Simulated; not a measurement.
Geometry (Å), basis def2-TZVP:
```xyz
17

C      2.43422    -0.00857    -0.47936
C      0.93976     0.28652    -0.57990
C      0.12167    -0.40414     0.51270
C     -1.35717    -0.07326     0.37836
C     -1.81052     1.00715     1.10199
C     -2.08465    -0.87349    -0.47430
H      2.82577     0.33256     0.47893
H      2.99162     0.49085    -1.27400
H      2.61649    -1.08043    -0.55582
H      0.56613    -0.04116    -1.55301
H      0.77416     1.36447    -0.51031
H      0.27805    -1.48708     0.43692
H      0.49601    -0.08041     1.49101
H     -2.83748     1.34241     1.04498
H     -1.15415     1.58450     1.74207
H     -1.63613    -1.71057    -0.99617
H     -3.13604    -0.70192    -0.66232
```

Output of a run of the program:

```
WARN dft: RAYON_NUM_THREADS=12 ignored (pool sized by the plan → 12); use --threads N
Functional definition: B3LYP
integrals: 0.19 GiB planned
1564 factors; their error is unknown
0.34 GiB of the device are held for the grids
1.48 GiB of device memory are held for the factors and their scratch space
mean field: 1.48 GiB planned
mean field evaluation 1: about -6390.1326 eV, gradient 7.2e1 eV
mean field evaluation 2: about -6353.9248 eV, gradient 1.1e2 eV
mean field evaluation 4: about -6402.8238 eV, gradient 8.8e0 eV
mean field evaluation 8: about -6403.0781 eV, gradient 2.8e-1 eV
mean field evaluation 16: about -6403.0432 eV, gradient 3.5e-3 eV
mean field -6403.04318219 eV, -235.3074968070 hartree, gradient 1.6e-5 eV, S^2 0.000000; 0 other end points of the search recorded, 0 dependent functions left out
the calculation of the forces begins
reference -6403.04351457 eV, -235.3075090217 hartree; 24, 24 occupied and 228, 228 virtual orbitals, 1564 factors
relax step   1: F+E_penalty+E_count = -6403.66004082 eV  Δ(F+E_penalty+E_count) = +0.000e0 eV  max|allowed force component| = 5.950e-1 eV/Å  Δτ_max = 0.0000 Å  (34 SCF iters, accepted)
these checks for a lower state are left out or cut short: starts, cluster_reference, orbital_swaps, neighbouring_geometries, increment
integrals: 0.19 GiB planned
1564 factors; their error is unknown
0.34 GiB of the device are held for the grids
1.48 GiB of device memory are held for the factors and their scratch space
mean field: 1.48 GiB planned
mean field -6403.06912188 eV, -235.3084500728 hartree, gradient 1.5e-5 eV, S^2 0.000000; 0 other end points of the search recorded, 0 dependent functions left out
the calculation of the forces begins
reference -6403.06945673 eV, -235.3084623784 hartree; 24, 24 occupied and 228, 228 virtual orbitals, 1564 factors
relax step   2: F+E_penalty+E_count = -6403.68149267 eV  Δ(F+E_penalty+E_count) = -2.145e-2 eV  max|allowed force component| = 2.087e-1 eV/Å  Δτ_max = 0.0500 Å  (31 SCF iters, accepted)
these checks for a lower state are left out or cut short: starts, cluster_reference, orbital_swaps, neighbouring_geometries, increment
integrals: 0.19 GiB planned
1564 factors; their error is unknown
0.34 GiB of the device are held for the grids
1.48 GiB of device memory are held for the factors and their scratch space
mean field: 1.48 GiB planned
mean field evaluation 32: about -6403.1118 eV, gradient 1.4e-2 eV
mean field -6403.07625770 eV, -235.3087123094 hartree, gradient 1.6e-5 eV, S^2 0.000000; 0 other end points of the search recorded, 0 dependent functions left out
the calculation of the forces begins
reference -6403.07659197 eV, -235.3087245935 hartree; 24, 24 occupied and 228, 228 virtual orbitals, 1564 factors
relax step   3: F+E_penalty+E_count = -6403.68840407 eV  Δ(F+E_penalty+E_count) = -6.911e-3 eV  max|allowed force component| = 9.237e-2 eV/Å  Δτ_max = 0.0373 Å  (31 SCF iters, accepted)
these checks for a lower state are left out or cut short: starts, cluster_reference, orbital_swaps, neighbouring_geometries, increment
integrals: 0.19 GiB planned
1564 factors; their error is unknown
0.34 GiB of the device are held for the grids
1.48 GiB of device memory are held for the factors and their scratch space
mean field: 1.48 GiB planned
mean field -6403.07660687 eV, -235.3087251413 hartree, gradient 1.6e-5 eV, S^2 0.000000; 0 other end points of the search recorded, 0 dependent functions left out
the calculation of the forces begins
reference -6403.07694106 eV, -235.3087374225 hartree; 24, 24 occupied and 228, 228 virtual orbitals, 1564 factors
relax step   4: F+E_penalty+E_count = -6403.68897949 eV  Δ(F+E_penalty+E_count) = -5.754e-4 eV  max|allowed force component| = 3.298e-2 eV/Å  Δτ_max = 0.0071 Å  (33 SCF iters, accepted)
these checks for a lower state are left out or cut short: starts, cluster_reference, orbital_swaps, neighbouring_geometries, increment
integrals: 0.19 GiB planned
[...]
mean field -6403.07655126 eV, -235.3087230976 hartree, gradient 1.6e-5 eV, S^2 0.000000; 0 other end points of the search recorded, 0 dependent functions left out
the calculation of the forces begins
reference -6403.07688568 eV, -235.3087353873 hartree; 24, 24 occupied and 228, 228 virtual orbitals, 1564 factors
relax step   7: F+E_penalty+E_count = -6403.68926735 eV  Δ(F+E_penalty+E_count) = -3.030e-5 eV  max|allowed force component| = 4.547e-3 eV/Å  Δτ_max = 0.0043 Å  (33 SCF iters, accepted)
these checks for a lower state are left out or cut short: starts, cluster_reference, orbital_swaps, neighbouring_geometries, increment
integrals: 0.19 GiB planned
1564 factors; their error is unknown
0.34 GiB of the device are held for the grids
1.48 GiB of device memory are held for the factors and their scratch space
mean field: 1.48 GiB planned
mean field -6403.07658984 eV, -235.3087245156 hartree, gradient 1.6e-5 eV, S^2 0.000000; 0 other end points of the search recorded, 0 dependent functions left out
the calculation of the forces begins
reference -6403.07692429 eV, -235.3087368061 hartree; 24, 24 occupied and 228, 228 virtual orbitals, 1564 factors
relax step   8: F+E_penalty+E_count = -6403.68928063 eV  Δ(F+E_penalty+E_count) = -1.328e-5 eV  max|allowed force component| = 3.987e-3 eV/Å  Δτ_max = 0.0039 Å  (33 SCF iters, accepted)
these checks for a lower state are left out or cut short: starts, cluster_reference, orbital_swaps, neighbouring_geometries, increment
integrals: 0.19 GiB planned
1564 factors; their error is unknown
0.34 GiB of the device are held for the grids
1.48 GiB of device memory are held for the factors and their scratch space
mean field: 1.48 GiB planned
mean field -6403.07661552 eV, -235.3087254591 hartree, gradient 1.5e-5 eV, S^2 0.000000; 0 other end points of the search recorded, 0 dependent functions left out
the calculation of the forces begins
reference -6403.07695006 eV, -235.3087377533 hartree; 24, 24 occupied and 228, 228 virtual orbitals, 1564 factors
relax step   9: F+E_penalty+E_count = -6403.68929283 eV  Δ(F+E_penalty+E_count) = -1.220e-5 eV  max|allowed force component| = 3.669e-3 eV/Å  Δτ_max = 0.0060 Å  (33 SCF iters, accepted)
these checks for a lower state are left out or cut short: starts, cluster_reference, orbital_swaps, neighbouring_geometries, increment
integrals: 0.19 GiB planned
1564 factors; their error is unknown
0.34 GiB of the device are held for the grids
1.48 GiB of device memory are held for the factors and their scratch space
mean field: 1.48 GiB planned
mean field -6403.07662976 eV, -235.3087259825 hartree, gradient 1.4e-5 eV, S^2 0.000000; 0 other end points of the search recorded, 0 dependent functions left out
the calculation of the forces begins
reference -6403.07696450 eV, -235.3087382840 hartree; 24, 24 occupied and 228, 228 virtual orbitals, 1564 factors
relax step  10: F+E_penalty+E_count = -6403.68929663 eV  Δ(F+E_penalty+E_count) = -3.803e-6 eV  max|allowed force component| = 1.041e-2 eV/Å  Δτ_max = 0.0100 Å  (32 SCF iters, accepted)
these checks for a lower state are left out or cut short: starts, cluster_reference, orbital_swaps, neighbouring_geometries, increment
integrals: 0.19 GiB planned
1564 factors; their error is unknown
0.34 GiB of the device are held for the grids
1.48 GiB of device memory are held for the factors and their scratch space
mean field: 1.48 GiB planned
mean field -6403.07664806 eV, -235.3087266549 hartree, gradient 1.4e-5 eV, S^2 0.000000; 0 other end points of the search recorded, 0 dependent functions left out
the calculation of the forces begins
reference -6403.07698284 eV, -235.3087389579 hartree; 24, 24 occupied and 228, 228 virtual orbitals, 1564 factors
relax step  11: F+E_penalty+E_count = -6403.68930672 eV  Δ(F+E_penalty+E_count) = -1.009e-5 eV  max|allowed force component| = 3.452e-3 eV/Å  Δτ_max = 0.0036 Å  (33 SCF iters, accepted)
these checks for a lower state are left out or cut short: starts, cluster_reference, orbital_swaps, neighbouring_geometries, increment
integrals: 0.19 GiB planned
1564 factors; their error is unknown
0.34 GiB of the device are held for the grids
1.48 GiB of device memory are held for the factors and their scratch space
mean field: 1.48 GiB planned
mean field evaluation 96: about -6403.0760 eV, gradient 6.3e-1 eV
mean field -6403.07663439 eV, -235.3087261524 hartree, gradient 1.4e-5 eV, S^2 0.000000; 0 other end points of the search recorded, 0 dependent functions left out
the calculation of the forces begins
reference -6403.07696919 eV, -235.3087384561 hartree; 24, 24 occupied and 228, 228 virtual orbitals, 1564 factors
relax step  12: F+E_penalty+E_count = -6403.68930980 eV  Δ(F+E_penalty+E_count) = -3.082e-6 eV  max|allowed force component| = 1.837e-3 eV/Å  Δτ_max = 0.0011 Å  (33 SCF iters, accepted)
these checks for a lower state are left out or cut short: starts, cluster_reference, orbital_swaps, neighbouring_geometries, increment
integrals: 0.19 GiB planned
1564 factors; their error is unknown
0.34 GiB of the device are held for the grids
1.48 GiB of device memory are held for the factors and their scratch space
mean field: 1.48 GiB planned
mean field -6403.07661628 eV, -235.3087254872 hartree, gradient 1.4e-5 eV, S^2 0.000000; 0 other end points of the search recorded, 0 dependent functions left out
the calculation of the forces begins
reference -6403.07695113 eV, -235.3087377925 hartree; 24, 24 occupied and 228, 228 virtual orbitals, 1564 factors
relax step  13: F+E_penalty+E_count = -6403.68931203 eV  Δ(F+E_penalty+E_count) = -2.224e-6 eV  max|allowed force component| = 1.161e-3 eV/Å  Δτ_max = 0.0032 Å  (33 SCF iters, accepted)
these checks for a lower state are left out or cut short: starts, cluster_reference, orbital_swaps, neighbouring_geometries, increment
integrals: 0.19 GiB planned
1564 factors; their error is unknown
0.34 GiB of the device are held for the grids
1.48 GiB of device memory are held for the factors and their scratch space
mean field: 1.48 GiB planned
mean field -6403.07662232 eV, -235.3087257091 hartree, gradient 1.4e-5 eV, S^2 0.000000; 0 other end points of the search recorded, 0 dependent functions left out
the calculation of the forces begins
reference -6403.07695721 eV, -235.3087380162 hartree; 24, 24 occupied and 228, 228 virtual orbitals, 1564 factors
relax step  14: F+E_penalty+E_count = -6403.68931287 eV  Δ(F+E_penalty+E_count) = -8.385e-7 eV  max|allowed force component| = 1.233e-3 eV/Å  Δτ_max = 0.0032 Å  (33 SCF iters, accepted)
these checks for a lower state are left out or cut short: starts, cluster_reference, orbital_swaps, neighbouring_geometries, increment
integrals: 0.19 GiB planned
1564 factors; their error is unknown
0.34 GiB of the device are held for the grids
1.48 GiB of device memory are held for the factors and their scratch space
mean field: 1.48 GiB planned
mean field -6403.07662303 eV, -235.3087257350 hartree, gradient 1.4e-5 eV, S^2 0.000000; 0 other end points of the search recorded, 0 dependent functions left out
the calculation of the forces begins
reference -6403.07695793 eV, -235.3087380426 hartree; 24, 24 occupied and 228, 228 virtual orbitals, 1564 factors
relax step  15: F+E_penalty+E_count = -6403.68931350 eV  Δ(F+E_penalty+E_count) = -6.323e-7 eV  max|allowed force component| = 8.058e-4 eV/Å  Δτ_max = 0.0020 Å  (33 SCF iters, accepted)
integrals: 0.19 GiB planned
1564 factors; their error is unknown
0.34 GiB of the device are held for the grids
1.48 GiB of device memory are held for the factors and their scratch space
mean field: 1.48 GiB planned
mean field evaluation 128: about -6403.0766 eV, gradient 1.4e-5 eV
mean field -6403.07662303 eV, -235.3087257350 hartree, gradient 1.4e-5 eV, S^2 0.000000; 1 other end points of the search recorded, 0 dependent functions left out
the calculation of the forces begins
reference -6403.07695793 eV, -235.3087380426 hartree; 24, 24 occupied and 228, 228 virtual orbitals, 1564 factors
Total energy: -6403.68964841 eV, -235.3312540022 hartree
Atom 0 at     2.442175    -0.005052    -0.474947 Å, force     0.000203     0.000085    -0.000210 eV/Å
Atom 1 at     0.950106     0.307242    -0.581361 Å, force    -0.000341    -0.000445     0.000295 eV/Å
Atom 2 at     0.105011    -0.397005     0.486218 Å, force    -0.000352     0.000212     0.000185 eV/Å
Atom 3 at    -1.383622    -0.080905     0.380541 Å, force     0.000379     0.000100    -0.000351 eV/Å
Atom 4 at    -1.807853     1.033282     1.097980 Å, force     0.000063     0.000593     0.000806 eV/Å
Atom 5 at    -2.112165    -0.918988    -0.457873 Å, force    -0.000188    -0.000272    -0.000559 eV/Å
Atom 6 at     2.839088     0.299929     0.498856 Å, force    -0.000019    -0.000022     0.000337 eV/Å
Atom 7 at     3.026090     0.507505    -1.246595 Å, force     0.000101     0.000101    -0.000021 eV/Å
Atom 8 at     2.627232    -1.079319    -0.577651 Å, force    -0.000038    -0.000270    -0.000035 eV/Å
Atom 9 at     0.576021     0.014209    -1.565879 Å, force    -0.000071     0.000017    -0.000122 eV/Å
Atom 10 at     0.786540     1.384704    -0.494558 Å, force     0.000016     0.000357    -0.000137 eV/Å
Atom 11 at     0.259653    -1.479188     0.396715 Å, force     0.000178    -0.000186    -0.000064 eV/Å
Atom 12 at     0.475233    -0.102342     1.475654 Å, force     0.000114     0.000050    -0.000107 eV/Å
Atom 13 at    -2.830811     1.391729     1.045877 Å, force    -0.000110    -0.000484    -0.000234 eV/Å
Atom 14 at    -1.119645     1.585098     1.728111 Å, force     0.000000    -0.000106    -0.000289 eV/Å
Atom 15 at    -1.640729    -1.763408    -0.947753 Å, force     0.000016     0.000163     0.000232 eV/Å
Atom 16 at    -3.164580    -0.750066    -0.661570 Å, force     0.000049     0.000107     0.000273 eV/Å
Dipole moment:     1.354452    -0.024933    -0.237861 e Å
```

Problem. Write an input that produces this run.

Solution. One answer among several that fit: 
Input:
```yaml
crystal:
  periodic: [false, false, false]
  atoms:
    - {symbol: C, position_ang: [2.43421854, -0.00857318, -0.47935727]}
    - {symbol: C, position_ang: [0.93975615, 0.28651778, -0.57990372]}
    - {symbol: C, position_ang: [0.12167344, -0.40413878, 0.51269856]}
    - {symbol: C, position_ang: [-1.35717367, -0.07325729, 0.37835574]}
    - {symbol: C, position_ang: [-1.81051667, 1.00714730, 1.10198872]}
    - {symbol: C, position_ang: [-2.08465004, -0.87348738, -0.47430425]}
    - {symbol: H, position_ang: [2.82576596, 0.33255737, 0.47892723]}
    - {symbol: H, position_ang: [2.99162245, 0.49085091, -1.27399641]}
    - {symbol: H, position_ang: [2.61648959, -1.08043488, -0.55582031]}
    - {symbol: H, position_ang: [0.56613332, -0.04115880, -1.55300653]}
    - {symbol: H, position_ang: [0.77416246, 1.36447367, -0.51031076]}
    - {symbol: H, position_ang: [0.27804922, -1.48707763, 0.43691823]}
    - {symbol: H, position_ang: [0.49600957, -0.08041248, 1.49100911]}
    - {symbol: H, position_ang: [-2.83748283, 1.34241228, 1.04498484]}
    - {symbol: H, position_ang: [-1.15415136, 1.58450337, 1.74207063]}
    - {symbol: H, position_ang: [-1.63612588, -1.71057216, -0.99617289]}
    - {symbol: H, position_ang: [-3.13603857, -0.70192395, -0.66231573]}
basis:
  gaussian:
    orbitals: def2-TZVP
hamiltonian:
  xc: b3lyp
  dispersion: d3bj
total_charge: -1
relax: {f_tol: 0.002, max_steps: 150}
```
